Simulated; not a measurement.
K, 19 electrons, occupied as [Ar] 4p1 (not the ground configuration).

All-electron calculation, Dirac Kohn-Sham, BLYP, spin-unpolarised, spherical densities, finite nucleus; open shells fill j = l - 1/2 first; Fermi nuclear charge, rms radius 3.4349 fm. Program: a radial shooting solver on a logarithmic mesh with Libxc functionals.

Energy parts (eV):
| part | energy |
|---|---|
| total | -16388.118 |
| kinetic | 16502.870 |
| electron-nucleus | -38986.908 |
| Hartree | 7009.064 |
| exchange-correlation | -913.143 |

Orbitals (lengths in bohr, moments of r in powers of bohr; r(max) is where P^2 peaks):
orbital	occ.	eigenvalue (eV)	r(max)
1s1/2	2	-3524.921	0.05301
2s1/2	2	-354.6890	0.3182
2p1/2	2	-283.5389	0.2611
2p3/2	4	-280.6419	0.2631
3s1/2	2	-36.5329	1.075
3p1/2	2	-20.2096	1.148
3p3/2	4	-19.9393	1.155
4p1/2	1	-1.2393	5.528
4p3/2	0	-1.2297	5.555

The highest occupied level is 4p1/2 at -1.239 eV. The electron density at the nucleus is 5193 e/bohr^3.

Time and hardware: the run behind this took 0.08 s of wall time on one thread (processor not recorded).
